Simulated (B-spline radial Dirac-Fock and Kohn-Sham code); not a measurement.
Model: relaxed Dirac-Fock hole states (ΔSCF) with Breit and QED corrections and a finite nucleus. Program: an atomic code on a B-spline grid. Free atoms and ions in their tabulated ground configurations, energies from the vacuum level.

Q: Order these levels by binding energy, lowest first.
A. Es 6p3/2
B. Cf²⁺ 5f
C. Hg⁺ 6s
D. Tc²⁺ 4d
E. Bk⁺ 5f
F. Cm⁺ 5f

A: E (13.07 eV), C (17.09 eV), F (18.39 eV), B (21.80 eV), A (25.60 eV), D (27.09 eV).

Values without a named source are computed, but for edge energies of neutral atoms, which are taken from tables.
